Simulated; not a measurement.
Two isomers of CH9NOSi2: A = `C[SiH2]N[SiH2]O`, B = `CN([SiH3])[SiH2]O`.

Calculated with an electronic-structure code (gas phase, PBE0-D4/def2-TZVP geometries, no zero-point term in ΔE). CCSD(T)/CBS is the MP2 limit (def2-TZVPP, def2-QZVPP) plus CCSD(T) − MP2 in def2-TZVPP, frozen cores. DFT in def2-TZVPP. B3LYP here is the variant with VWN-RPA as its local correlation; programs differ in this. One conformer a species, not always the lowest.

(1) Which is lower in electronic energy at CCSD(T)/CBS, and by how much? (Estimate.)

(2) Give E(B) − E(A) in kcal/mol with B3LYP-D4, r2SCAN-D4, ωB97M-V, MP2/def2-TZVPP, CCSD/def2-TZVPP, B2PLYP, PBE-D4. (Estimate.)

Largest T1 diagnostic: 0.011.

Results:

(1) The calculation gave: A, by 21.5 kcal/mol.

(2) The calculation gave: B3LYP-D4 20.5, r2SCAN-D4 22.3, ωB97M-V 21.6, MP2/def2-TZVPP 21.4, CCSD/def2-TZVPP 21.0, B2PLYP 21.5, PBE-D4 20.7. None reverses the order clearly.

The D4 term adds −1.0 kcal/mol with B3LYP and −0.5 kcal/mol with PBE0; it sums over pairs of atoms, weighted by their polarisabilities, and B3LYP, whose exchange is more repulsive, gets the larger term.

Wall times of runs on species here (14 atoms): PBE-D4/def2-TZVPP single point (2 runs), 4.3 to 7 s each; PBE0-D4/def2-TZVP relaxation (2 runs), 38 s to 1.9 min each. They ran on one NVIDIA H100 GPU, with 2 threads of AMD EPYC 7R13. The hosts and some GPUs were shared, and the program was a development build.
